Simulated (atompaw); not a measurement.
protactinium PAW (atompaw): all-electron and pseudo phase curves

atompaw 4.2.0.5 input, output lines left out:

```
Pa 91
GGA-PBE scalarrelativistic loggrid 2001 logderivrange -2 5 176
7 7 6 5 0 0
7 1 0
6 2 1
5 3 2
0 0 0
c
c
c
c
c
c
v
c
c
c
c
c
v
c
c
c
v
c
v
3
3.00 2.75 2.50 2.30
y
2.45
n
y
1.8
n
y
1.4
n
y
0.95
n
custom rrkj gramschmidtortho sinc
4 0 troulliermartins
3.00
3.00
3.00
3.00
3.00
3.00
3.00
1.50
```

The phase is arctan(r·u′/u) with u = r·R(r), unwrapped; energies in Ry, scanned from -2 to 5 Ry. A pole is an energy at which the radial function vanishes at the test radius. The pseudo phase is shifted by a multiple of π to meet the all-electron one at the reference energy, and phase errors are pseudo minus all-electron; the curves can meet again beyond the range given. Levels narrower than the energy grid can be missing from the lists of poles.

Task: For each channel, where are the poles, and over which energies does the pseudopotential scatter like the atom?

Result:

```csv
channel,radius (bohr),reference energy (Ry),"poles, all-electron","poles, pseudo",unbroken range about the reference energy with phases within 0.05 rad,phase error 1 Ry above the reference energy (rad)
s,3.01,-0.31,2.65,"2.64, 2.94",below 2.8,-0.008
p,3.01,-0.09,"-1.37, 4.44",3.10,-1.1 to 2.6,-0.026
d,3.01,-0.17,0.94,0.94,below 3.4,+0.000
f,3.01,-0.17,"-0.02, 4.03","-0.02, 4.51",below 4.6,+0.000
```

Note: ghost states, extra bound levels that the all-electron valence spectrum of the same l lacks: s at -64.7 eV, p at -48.4 eV. A true bound ghost makes a file unfit for plane-wave use.

Phases in the p channel:

| E (Ry) | all-electron | pseudo |
| --- | --- | --- |
| -2.00 | 0.844 | -1.635 |
| -1.52 | -1.462 | -1.678 |
| -1.04 | -1.684 | -1.724 |
| -0.56 | -1.774 | -1.780 |
| -0.08 | -1.860 | -1.860 |
| 0.40 | -1.991 | -1.997 |
| 0.88 | -2.284 | -2.308 |
| 1.36 | -3.166 | -3.197 |
| 1.84 | -4.102 | -4.103 |
| 2.32 | -4.414 | -4.435 |
| 2.80 | -4.544 | -4.610 |
| 3.28 | -4.616 | -4.785 |
| 3.76 | -4.664 | -5.258 |
| 4.24 | -4.700 | -7.033 |
| 4.72 | -4.730 | -7.476 |

Time and hardware: the atompaw run behind this took 19 s of wall time on one thread (processor not recorded).
